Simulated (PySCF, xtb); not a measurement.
One start, two levels: Bi(CH3)2, start shape: bent 120.

```xyz
9

Bi    -0.3339    -0.7078    -0.7450
C     -0.0991     1.3741    -1.2631
H      0.2426     1.9301    -0.3900
H      0.6344     1.4694    -2.0638
H     -1.0555     1.7760    -1.5977
C      0.0982    -1.3760     1.2612
H     -0.0768    -2.4495     1.3328
H      1.1400    -1.1615     1.4998
H     -0.5499    -0.8549     1.9659
```
Charge 0, spin multiplicity 2.

With GFN2-xTB in xtb the first stationary point (first-order saddle, 54i cm⁻¹; Cs, bent, 92°, probably held by the symmetry of the start) lies 15.6 kcal/mol below the start; after following the imaginary mode down by a further 0.16 kcal/mol, the intended bonds are there, in a shape that is bent, 92°; point group C2v.

What does B3LYP-D3(BJ)/def2-SVP with def2 ECPs, unrestricted, density fitting as run in PySCF give from the same start?

The same connectivity: the first stationary point (first-order saddle, 86i cm⁻¹; Cs, bent, 93°, probably held by the symmetry of the start) lies 17.2 kcal/mol below the start; after following the imaginary mode down by a further 0.44 kcal/mol, the intended bonds are there, in a shape that is bent, 92°; point group C2v.
Bond lengths (Å): Bi1–C2 2.304, Bi1–C6 2.304, C2–H3 1.100, C2–H4 1.100, C2–H5 1.099, C6–H7 1.099, C6–H8 1.100, C6–H9 1.100; angles (°): C2–Bi1–C6 91.6, Bi1–C2–H3 108.9, Bi1–C2–H4 109.0, Bi1–C2–H5 109.7, H3–C2–H4 109.5, H3–C2–H5 109.8, H4–C2–H5 109.8, Bi1–C6–H7 109.7, Bi1–C6–H8 109.0, Bi1–C6–H9 108.9, H7–C6–H8 109.8, H7–C6–H9 109.8, H8–C6–H9 109.5. Spin–orbit coupling is left out, which matters for heavy atoms.
GFN2-xTB: This xTB method has no spin polarisation; the multiplicity only sets the occupations.
B3LYP-D3(BJ): <S²> = 0.75. Bonds are judged by distance (1.2 times the sum of covalent radii, 1.32 for bridging hydrogen, 1.5 where pieces are held stiffly; atoms across a flat four-ring of two O, N, S or halogen bridges, and doubly bridged s-block atoms, are not joined).
